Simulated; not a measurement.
H5InO (SMILES O.[InH3]) moved off its minimum; all values from the program, cores frozen in correlated methods. Elements past Kr take the def2 small-core potentials, without spin–orbit coupling.
(charge 0, multiplicity 1)
```xyz
7

In    -0.3288     0.2149    -0.0493
H     -0.8797     0.3974     1.6681
H      0.3871     1.4079    -1.0001
H     -0.8108    -1.2849    -0.8114
O      1.8789    -0.9321     0.3168
H      2.6474    -0.3376    -0.0913
H      1.9122    -1.8700    -0.0015
```

Forces at MP2/def2-TZVPPD (eV/Å):

```tsv
atom	Fx	Fy	Fz
In1	-0.359	-0.880	1.136
H2	0.252	0.077	-0.703
H3	0.304	0.677	-0.363
H4	-0.164	-0.035	-0.108
O5	2.012	1.209	-1.160
H6	-2.430	-2.577	1.115
H7	0.386	1.529	0.085
```

Task: Give the forces (eV/Å), the total energy and the dipole at CCSD(T)/def2-TZVPPD.

Result: 
```
atom      Fx      Fy      Fz
----  ------  ------  ------
In1   -0.353  -0.855   1.119
H2     0.212   0.084  -0.570
H3     0.356   0.752  -0.431
H4    -0.190  -0.135  -0.158
O5     1.995   1.177  -1.147
H6    -2.410  -2.564   1.101
H7     0.391   1.541   0.087
```
Energy -267.3718 hartree, dipole 3.31 D.
